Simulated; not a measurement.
Reaction (formal exchange of groups at the Si–N bond): `CB(C)[SiH2]N` + `C=C(F)S` → `CB(C)[SiH3]` + `N/C=C(/F)S`

Isolated molecules relaxed with PBE0-D4/def2-TZVP; ΔE leaves out vibrations. CCSD(T)/CBS is the MP2 limit (def2-TZVPP, def2-QZVPP) plus CCSD(T) − MP2 in def2-TZVPP, frozen cores. One conformer a species, not always the lowest.

| species | MP2/def2-SVP energy (Eh) |
| --- | --- |
| `CB(C)[SiH2]N` | -450.07765 |
| `C=C(F)S` | -574.72444 |
| `CB(C)[SiH3]` | -394.89570 |
| `N/C=C(/F)S` | -629.88366 |

(1) Work out ΔE.

Largest T1 diagnostic among the species: 0.013.

Answers

(1) ΔE = (-394.89570) + (-629.88366) − (-450.07765) − (-574.72444) = 0.02273 Eh = +0.62 eV. CCSD(T)/CBS gives +0.87 eV.

From BLYP to BHLYP (50 % exact exchange), in def2-TZVPP and without D4, ΔE moves by +0.10 eV. At CCSD(T), def2-SVP lies −0.30 eV from the extrapolated value and def2-TZVPP −0.02 eV. Leaving LDA and LC-ωPBE aside and taking each functional with its dispersion term where it has one, the values, not all of them listed here, spread over 0.19 eV, from revPBE-D4 to BHLYP-D4. LDA lies −0.09 eV from PBE without D4.

Wall times of runs on species here (7 to 15 atoms): revPBE-D4/def2-TZVPP single point (4 runs), 1.4 to 3.4 s each; CCSD(T)/def2-TZVPP single point (4 runs), 41 s to 7.3 min each. They ran on 2 to 4 threads of Arm Neoverse V1 or Arm Neoverse V2 (where recorded). Some hosts were shared, so the times are rough. The program was a development build.
